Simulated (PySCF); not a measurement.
Trends in electronic spectra. Level of theory: TDDFT B3LYP/def2-SVPD, vertical, gas phase, core orbitals frozen in the response in PySCF 2.14.0, density-fitted response routines. Geometries: GFN2-xTB; one conformer of each isolated species. Triplets are in the Tamm–Dancoff approximation. 'Strongest' means the level of largest summed f among the lowest 8 singlets; it needn't be the same kind of state in each.

Problem. Rank by computed LUMO energy, highest first.
A. `[H]/N=C\CN(C)[SiH2]S`
B. `O=C(O)c1ccccc1`
C. `P#Cc1ccco1`
D. `FC(F)(F)S`
E. `C[P@H](=O)CCC#N`

Solution. E (-0.18 eV), A (-0.63 eV), D (-0.80 eV), B (-1.77 eV), C (-2.04 eV).

```tsv
SMILES	LUMO (eV)	f (strongest)	HOMO (eV)	α (au)	T1 (eV)	S1 mainly
C[P@H](=O)CCC#N	-0.18	0.03	-7.90	76.7	6.47	H→L (87%)
[H]/N=C\CN(C)[SiH2]S	-0.63	0.04	-6.61	100.5	4.22	H→L (85%)
FC(F)(F)S	-0.80	0.04	-8.03	37.9	5.17	H→L (99%)
O=C(O)c1ccccc1	-1.77	0.45	-7.50	87.7	3.85	H-2→L (97%)
P#Cc1ccco1	-2.04	0.30	-6.19	96.0	2.38	H→L+1 (97%)
```

H and L stand for HOMO and LUMO.

Time and hardware: 5 timed runs behind this (TDDFT B3LYP/def2-SVPD; inputs of 6 to 17 atoms) took 5.6 to 91 s of wall time each (median 36 s), on one thread of Arm Neoverse V1 or Intel Xeon at 2.5 GHz (where recorded). Some hosts were shared with other jobs, which can slow a run.
